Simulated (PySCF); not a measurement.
Match the calculated data to a structure.

All candidates are C5H14NPSi2.

| technique | computed result |
| --- | --- |
| NMR, other nuclei | isotropic shieldings of nuclei other than C and H, by class: 261 (1 N), 379 (1 Si), 387 (1 Si), 595 (1 P) ppm [GIAO PBE0/pcSseg-1] |
| Dipole | 1.88 D [PBE0/pcSseg-1] |
| 1H NMR | chemical shifts (computed TMS as zero) by class: 7.34 (1 H), 7.12 (1 H), 6.10 (1 H), 5.56 (1 H), 5.09 (1 H), 5.04 (1 H), 4.99 (1 H), 2.09 (3 H), 1.06 (2 H), 0.08 (2 H) ppm [GIAO PBE0/pcSseg-1] |
| Rotational structure | rotational constants A, B, C: 1.455, 0.418, 0.341 GHz [GFN2-xTB] |
| 13C NMR | chemical shifts (computed TMS as zero) by class: 162.0 (1 C), 161.4 (1 C), 151.0 (1 C), 136.4 (1 C), 27.1 (1 C) ppm [GIAO PBE0/pcSseg-1] |

Gas-phase values; electronic properties from PySCF, density fitting. Levels stand in brackets. One conformer (not necessarily the lowest) at the GFN2-xTB geometry, without solvent, vibrations or thermal averaging. Each NMR value is the plain mean over a class of atoms that symmetry, rotation or inversion makes alike.

**Question.** Which candidate is it?
A. `C=C(C)[Si@@H](P)/C=C\[SiH2]N`
B. `C=C(C)[Si@@H](P)/C=C/[SiH2]N`
C. `C=C[C@@H]1C[C@@H]1[Si@H](P)N[SiH3]`
D. `N[Si@]1(P)CCC2(CC2)[SiH2]1`

**Answer.** B. It is `C=C(C)[Si@@H](P)/C=C/[SiH2]N`. Numbering: `[CH2:1]=[C:2]([CH3:3])[Si@@H:4]([PH2:5])/[CH:6]=[CH:7]/[SiH2:8][NH2:9]`. 5 carbons fall into 5 classes; from least to most shielded: alkene CH carbon [C7] (162.0 ppm), alkene CH carbon [C6] (161.4 ppm), fully substituted alkene carbon [C2] (151.0 ppm), terminal =CH2 carbon [C1] (136.4 ppm), allylic carbon [C3] (27.1 ppm). Hydrogen classes from least to most shielded: 1 H on an alkene CH carbon, C6 (7.34 ppm), 1 H on an alkene CH carbon, C7 (7.12 ppm), 1 H on a terminal =CH2 carbon, C1 (6.10 ppm), 1 H on a terminal =CH2 carbon, C1 (5.56 ppm), 1 H on an SiH2 silicon, Si8 (5.09 ppm), 1 H on an SiH2 silicon, Si8 (5.04 ppm), 1 H on an SiH silicon, Si4 (4.99 ppm), 3 H on an allylic carbon, C3 (2.09 ppm), 2 H on a three-coordinate phosphorus, P5 (1.06 ppm), 2 H on a silicon-bound nitrogen, N9 (0.08 ppm). The other shieldings belong to: 261 ppm, silicon-bound nitrogen [N9]; 379 ppm, SiH silicon [Si4]; 387 ppm, SiH2 silicon [Si8]; 595 ppm, three-coordinate phosphorus [P5]. The optimised geometry has point group C1 and is an asymmetric top.

The others, at the same levels:
- `C=C[C@@H]1C[C@@H]1[Si@H](P)N[SiH3]` fails: its computed 13C shifts are 151.8 (1 C), 117.9 (1 C), 25.1 (1 C), 15.2 (1 C), 9.9 (1 C) ppm, 1H shifts are 6.44 (1 H), 6.08 (1 H), 5.48 (1 H), 5.33 (1 H), 4.67 (3 H), 1.73 (1 H), 1.22 (2 H), 1.15 (1 H), 0.45 (1 H), 0.38 (1 H), -0.49 (1 H) ppm and rotational constant A is 1.104 GHz (against 1.455 GHz).
- `C=C(C)[Si@@H](P)/C=C\[SiH2]N` fails: its computed 13C shifts are 166.1 (1 C), 157.8 (1 C), 152.6 (1 C), 134.7 (1 C), 27.6 (1 C) ppm, 1H shifts are 7.40 (1 H), 7.26 (1 H), 6.22 (1 H), 5.96 (1 H), 5.15 (1 H), 4.79 (1 H), 4.79 (1 H), 2.13 (3 H), 1.30 (2 H), 0.76 (2 H) ppm and rotational constant A is 1.013 GHz (against 1.455 GHz).
- `N[Si@]1(P)CCC2(CC2)[SiH2]1` fails: its computed 13C shifts are 38.9 (1 C), 28.8 (1 C), 18.9 (1 C), 12.3 (1 C), 10.2 (1 C) ppm, 1H shifts are 3.79 (1 H), 3.48 (1 H), 1.60 (1 H), 1.13 (2 H), 1.09 (1 H), 1.04 (1 H), 0.76 (1 H), 0.69 (1 H), 0.51 (1 H), 0.51 (1 H), 0.39 (1 H), 0.34 (2 H) ppm and rotational constant A is 1.802 GHz (against 1.455 GHz).

Each candidate is one conformer, not necessarily the lowest. The conformers computed, where there is a choice (atom-mapped SMILES and torsion angles):
- `[CH2:1]=[CH:2][C@@H:3]1[CH2:4][C@@H:5]1[Si@H:6]([PH2:7])[NH:8][SiH3:9]`: C1–C2–C3–C4 -151°, C4–C5–Si6–P7 -6°, C5–Si6–N8–Si9 138°, H–P7–Si6–C5 72°, H–P7–Si6–C5 164°

The conformers of `C=C(C)[Si@@H](P)/C=C/[SiH2]N`, `C=C(C)[Si@@H](P)/C=C\[SiH2]N` and `N[Si@]1(P)CCC2(CC2)[SiH2]1` aren't listed.

Run times: 4 timed runs behind this (PBE0/pcSseg-1 NMR shielding; inputs of 23 atoms) needed 53 to 62 s of wall time each, on one thread of Arm Neoverse V1 or Intel Xeon 6975P-C. The hosts were shared with other jobs.
